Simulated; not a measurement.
Input:

Input:
```yaml
crystal:
  periodic: [false, false, false]
  atoms:
    - {symbol: Si, position_ang: [-0.31122260, -0.21252892, 0.78933338]}
    - {symbol: F, position_ang: [-1.46858888, -1.00061632, -0.09876316]}
    - {symbol: Cl, position_ang: [-0.44040154, 1.75730751, -0.29804621]}
    - {symbol: Cl, position_ang: [1.47419074, -1.05254565, -0.29970667]}
basis:
  gaussian:
    orbitals: def2-TZVPD
hamiltonian:
  xc: {name: B2PLYP}
total_charge: -1
magnetization: {spin_polarized: false}
correlation: {electrons: outside_noble_gas}
```

Task: What final total energy does it print?

Result: -1309.61208 Eh (B2PLYP/def2-TZVPD). The basis has 175 functions.
